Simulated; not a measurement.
```yaml
crystal:
  periodic: [false, false, false]
  atoms:
    - {symbol: Co, position_ang: [-0.673639, -0.410017, 0.975097]}
    - {symbol: S, position_ang: [0.601036, 1.060004, 0.054514]}
    - {symbol: S, position_ang: [0.072603, -0.649998, -1.029611]}
basis:
  gaussian: {orbitals: def2-mTZVPP, final_grid: {core_spheres: 1, valence_spheres: 1, degree: 3}}
total_charge: -1
hamiltonian: {xc: {name: r2SCAN}}
scf: {omitted_lower_state_checks: [starts]}
output: {forces: true}
```

```sh
$ dft run in.yaml --threads 4 --pin off --events-out ev --progress --plain --max-ram 3916MiB
```

Shortened log:

```
Functional definition: r2SCAN
851 factors; their error is unknown
mean field evaluation 1: about -59276.9489 eV, gradient 1.2e2 eV
mean field evaluation 2: about -59009.0936 eV, gradient 4.6e2 eV
mean field evaluation 4: about -59264.7176 eV, gradient 1.3e2 eV
mean field evaluation 8: about -59295.9614 eV, gradient 1.6e-2 eV
mean field evaluation 16: about -59574.2441 eV, gradient 1.1e2 eV
mean field evaluation 32: about -59675.2717 eV, gradient 1.1e-1 eV
a density is far from that of the atoms, so the factors are made again for it
961 factors; integrals over basis functions are off by at most 2.9e-5 eV
mean field evaluation 64: about -59291.6109 eV, gradient 3.3e2 eV
mean field -59675.71475363 eV, -2193.0420675436 hartree, gradient 2.6e-5 eV, S^2 0.000000; 0 other end points of the search recorded, 0 dependent functions left out
reference -59675.71475717 eV, -2193.0420676739 hartree; 30, 30 occupied and 57, 57 virtual orbitals, 961 factors
Total energy: -59675.71475717 eV, -2193.0420676739 hartree
Atom 0 at    -0.673639    -0.410017     0.975097 Å, force     6.030007     3.667142    -8.732536 eV/Å
Atom 1 at     0.601036     1.060004     0.054514 Å, force   -18.088386   -50.616656   -26.565813 eV/Å
Atom 2 at     0.072603    -0.649998    -1.029611 Å, force    12.058379    46.949514    35.298349 eV/Å
Dipole moment:    -1.252174    -0.762181     1.812479 e Å
Checks for a lower state left out: starts
```

In this input the integration grid is far too coarse. Self-consistency was reached. The result belongs to that input, not to the species as meant.

The highest occupied level of an anion often lies above zero with these methods, and sets without diffuse functions describe the outer electron poorly. The restricted singlet is unstable towards broken spin symmetry at other levels; at RKS r2SCAN/def2-mTZVPP this wasn't settled.

Run time: the calculation behind this (3 atoms in its input) took 5 s of wall time on 4 threads of Arm Neoverse V2. The host was shared, and the program was a development build.
